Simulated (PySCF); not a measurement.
Cartesian coordinates in Å; atom numbers follow the order of the lines, from 1:
```xyz
17

Zr   -0.228   -0.482   -1.568
C     0.329    0.524    0.675
C     1.221    1.722    0.742
C    -1.087    0.526    0.565
C    -1.541   -0.816    0.541
C    -0.408   -1.660    0.641
C     0.740   -0.836    0.722
H     2.197    1.522    0.277
H     1.404    2.007    1.790
H     0.770    2.589    0.237
H    -1.714    1.414    0.483
H    -2.576   -1.144    0.440
H    -0.420   -2.749    0.629
H     1.773   -1.179    0.781
F     1.602   -0.471   -2.141
F    -1.047    1.048   -2.384
F    -1.044   -2.017   -2.370
```

scalar relativity only through the core potential, one averaged value for each set of equivalent atoms, one conformer, in vacuum. Shieldings: GIAO PBE0/pcSseg-1 (def2-TZVP on Zr); structure optimised with PBE0-D3(BJ)/def2-SVP; PySCF 2.14.0 with density-fitted response routines.

Scale: $^{13}$C, $^{1}$H vs TMS; $^{19}$F vs CFCl3 (reference shieldings calculated alike).

| atoms | nucleus | count | δ (ppm) |
| --- | --- | --- | --- |
| H12/H13 | $^{1}$H | 2 | 6.46 |
| F15/F16/F17 | $^{19}$F | 3 | ? |
| H11/H14 | $^{1}$H | 2 | 6.45 |
| C3 | $^{13}$C | 1 | 15.4 |
| H8/H9/H10 | $^{1}$H | 3 | 2.40 |
| C2 | $^{13}$C | 1 | 132.2 |
| C5/C6 | $^{13}$C | 2 | 119.8 |
| C4/C7 | $^{13}$C | 2 | ? |

**Question.** Estimate the values marked ?.

**Answer.** 
- C4/C7: 122.5 ppm, carbon bonded to 2 C, Zr, H
- F15/F16/F17: 119.7 ppm, fluorine bonded to Zr

Zr is described by an effective core potential, so it has no shielding of its own here; spin–orbit effects on the atoms bonded to it, which can be large, are absent, and the values of these neighbours are rough. Shifts are as computed, not scaled to solution data. Of 1309 compounds with measured shifts, 239 miss one by over three times the rms of a fit or turn the order of signals round; such compounds aren't used in these exercises. The averaged F atoms aren't alike in the static structure (σ from 48 to 63 ppm); the average presumes fast exchange among these sites. Unscaled 19F shifts against computed CFCl3 carry errors that often reach 10 to 50 ppm.

Cost: the PBE0/pcSseg-1 Zr:def2-TZVP NMR shielding run behind this (17 atoms in its input) took 2 min of wall time on one thread of Arm Neoverse N1, with a peak memory of 1.4 GiB. The host was shared with other jobs.
